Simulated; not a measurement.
Results of a calculation; reference values are marked as such.
Effect of the nuclear size on the actinium ion Ac+, [Rn] 7s2. Level of theory: Dirac Kohn-Sham, exchange-only LDA, spin-unpolarised, spherical densities, finite nucleus; Fermi nuclear charge, rms radius 5.6697 fm (a radial shooting solver on a logarithmic mesh with Libxc functionals). The rms radius is varied about that value; shifts are against it.

| rms radius (fm) | total energy shift (eV) | density at nucleus (e/bohr^3) | 1s1/2 shift (meV) | 2s1/2 shift (meV) | 5p1/2 shift (meV) | 6s1/2 shift (meV) | 6p1/2 shift (meV) | 7s1/2 shift (meV) | 7p1/2 (empty) shift (meV) |
|---|---|---|---|---|---|---|---|---|---|
| 4.5584 | -95.8 | 5.409e+06 | -37400 | -6110 | 0.557 | -15.0 | 2.07 | -1.51 | 0.761 |
| 5.1481 | -46.2 | 5.075e+06 | -18100 | -2950 | 0.262 | -7.23 | 0.998 | -0.727 | 0.367 |
| 5.6697 | 0 | 4.825e+06 | 0.000 | 0.000 | 0.000 | 0.000 | 0.000 | 0.000 | 0.000 |
| 5.9305 | 23.9 | 4.713e+06 | 9340 | 1520 | -0.131 | 3.74 | -0.515 | 0.376 | -0.190 |
| 7.0191 | 129 | 4.314e+06 | 50400 | 8220 | -0.672 | 20.2 | -2.78 | 2.03 | -1.02 |

Slopes of the eigenvalues against <r^2> in GHz/fm^2, as finite differences over the two radii next to the reference (eigenvalue slopes, not the field-shift constants of lines): 1s1/2 764000, 2s1/2 125000, 5p1/2 -11.0, 6s1/2 306, 6p1/2 -42.2, 7s1/2 30.8, 7p1/2 (empty) -15.5.

Timing: 5 timed runs behind this needed 0.2 s of wall time each, on one thread (processor not recorded).
